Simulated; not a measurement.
(Cl2In-mu-NHMe)3 (C3H12Cl6In3N3), 27 atoms. Hardware: 2 threads of AMD EPYC 7R13 on a shared host and a share (18 GiB) of an NVIDIA H100 80GB HBM3.

In the def2 sets In takes a core potential; there is no spin–orbit coupling. Correlated methods freeze 48 core orbitals; core or outer-core shells of In are correlated, in sets that lack core-valence functions. Single mean-field runs in def2-TZVP are fitted with def2-universal-jkfit.

Q: How many basis functions does each of these runs have, and roughly what does it cost? LDA (SPW92)/def2-TZVP, charge 0 singlet, energy, from earlier orbitals; r2SCAN-D4/def2-TZVP, charge 0 singlet, energy, from earlier orbitals; PBE-D4/def2-SVP, charge 0 singlet, relaxation, 7 steps; PBE-D4/def2-TZVP, charge 1 doublet at the geometry of the charge 0 singlet, energy, from earlier orbitals; HF/STO-3G, charge 0 singlet, energy; RPA@PBE/def2-SVP, charge 0 singlet, energy, from earlier orbitals; ωB97M-V/def2-TZVP, charge 1 doublet at the geometry of the charge 0 singlet, energy, from earlier orbitals; PBE-D4/def2-TZVP, charge 0 singlet, energy, from earlier orbitals; PBE0-D4/def2-TZVP, charge -1 doublet at the geometry of the charge 0 singlet, energy; PBE0-D4/def2-TZVP, charge -1 doublet, energy, from earlier orbitals; PBE-D4/def2-TZVP, charge 0 triplet at the geometry of the charge 0 singlet, energy, from earlier orbitals; MP2/def2-SVP, charge 0 singlet, energy, from earlier orbitals.

A: Other jobs shared the machine, so times can vary by a factor of up to 3. A dash marks memory too small to be measured apart from the calling script's.

```tsv
run	functions	fitting or Cholesky vectors	wall time	peak host memory (GiB)
HF/STO-3G, charge 0 singlet, energy	177	2318	3.5 s	–
LDA (SPW92)/def2-TZVP, charge 0 singlet, energy, from earlier orbitals	630	2094	5 s	–
PBE-D4/def2-TZVP, charge 0 singlet, energy, from earlier orbitals	630	2094	5.5 s	–
MP2/def2-SVP, charge 0 singlet, energy, from earlier orbitals	330	3471	5.5 s	–
PBE0-D4/def2-TZVP, charge -1 doublet, energy, from earlier orbitals	630	2094	6.5 s	1.2
r2SCAN-D4/def2-TZVP, charge 0 singlet, energy, from earlier orbitals	630	2094	7 s	1.1
RPA@PBE/def2-SVP, charge 0 singlet, energy, from earlier orbitals	330	3471	9.5 s	1.8
PBE0-D4/def2-TZVP, charge -1 doublet at the geometry of the charge 0 singlet, energy	630	2094	9.5 s	1.2
PBE-D4/def2-TZVP, charge 1 doublet at the geometry of the charge 0 singlet, energy, from earlier orbitals	630	2094	21 s	1.3
PBE-D4/def2-TZVP, charge 0 triplet at the geometry of the charge 0 singlet, energy, from earlier orbitals	630	2094	23 s	1.3
PBE-D4/def2-SVP, charge 0 singlet, relaxation, 7 steps	330	3804	37 s	–
ωB97M-V/def2-TZVP, charge 1 doublet at the geometry of the charge 0 singlet, energy, from earlier orbitals	630	2094	41 s	1.9
```
